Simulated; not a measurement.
Reactions of CH3BClNOS, SMILES `NB(Cl)OC=S`.

Computed with an electronic-structure code on PBE0-D4/def2-TZVP structures; ΔE is electronic, products minus reactants. CCSD(T)/CBS is the MP2 limit (def2-TZVPP, def2-QZVPP) plus CCSD(T) − MP2 in def2-TZVPP, frozen cores. This one scheme is used for every species. DFT in def2-TZVPP. Each species was taken in one conformer, which may not be the lowest.

| reaction | r2SCAN-D4 (kJ/mol) | MP2/CBS(def2) (kJ/mol) | B2PLYP (kJ/mol) | PBE0-D4 (kJ/mol) |
| --- | --- | --- | --- | --- |
| `NB(Cl)OC=S` + `O[SiH](F)[SiH3]` → `NB(O)Cl` + `F[SiH]([SiH3])OC=S` | -2 | 0 | 0 | -2 |
| `NB(Cl)OC=S` + CH₃OH → `NB(Cl)CO` + `OC=S` | 93 | 97 | 98 | 90 |
| `NB(Cl)OC=S` + H₂O → `NB(O)Cl` + `OC=S` | -21 | -10 | -19 | -18 |
| `NB(Cl)OC=S` + `O[SiH3]` → `NB(Cl)O[SiH3]` + `OC=S` | -14 | -10 | -12 | -13 |
| `NB(Cl)OC=S` + H–F → `NB(F)Cl` + `OC=S` | -37 | -20 | -34 | -31 |

Give the CCSD(T)/CBS values in the same order. (An estimate is asked.)

The calculation gave: -1, 95, -12, -12, -24 kJ/mol.

Largest T1 diagnostic: 0.018, for `OC=S`.

Wall-clock times of runs on species here: PBE0-D4/def2-TZVP vibrational analysis (11 runs), 0.8 s to 5 min each. They ran on 2 to 4 threads of various Arm Neoverse and Intel Xeon processors (where recorded). Some shared hosts; development build.
